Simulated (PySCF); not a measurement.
Input for PySCF:
```python
from pyscf import gto, scf, dft, solvent

mol = gto.M(
    atom='''
F     2.31889706   -0.22164704    0.00422628
B     1.11909345   -0.10696626    0.00203959
B    -0.65659603    0.06275939   -0.00119667
F    -1.18262011    1.22702270    0.11614990
F    -1.39321996   -0.98081628   -0.12084446
''',
    basis='6-31g*',
    charge=1,
    verbose=3,
)

mf = dft.RKS(mol)
mf.xc = 'pbe0'
mf = mf.ddCOSMO()
mf.with_solvent.eps = 1.8819
mf.kernel()
mf.analyze()
```

Q: What does this run give for the number of basis functions, total energy, HOMO energy, nuclear repulsion energy?

A: 
- number of basis functions = 70
- total energy = -348.7128 Eh
- HOMO energy = -15.65 eV
- nuclear repulsion energy = 131.9784 Eh
